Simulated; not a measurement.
(1) Predict a relaxed structure of Cu(CNMe)F (C₂H₃CuFN), charge 0, singlet, at PBE-D4/def2-SVP.

Answers

(1) 
```xyz
8

Cu    2.107   -1.688    0.077
C     0.722   -0.580    0.027
N    -0.203    0.158   -0.011
C    -1.299    1.041   -0.047
H    -2.015    0.804    0.767
H    -1.830    0.959   -1.018
H    -0.956    2.089    0.079
F     3.474   -2.782    0.125
```
Point group C3v (tolerance 0.1 Å). The metal has 2 neighbours: C 1.77 Å, F 1.75 Å. This is one stationary point.

Time and hardware: the PBE-D4/def2-SVP relaxation behind this (8 atoms in its input) took 4.9 s of wall time on 4 threads of Arm Neoverse V1. The host was shared with other jobs. The program was a development build.
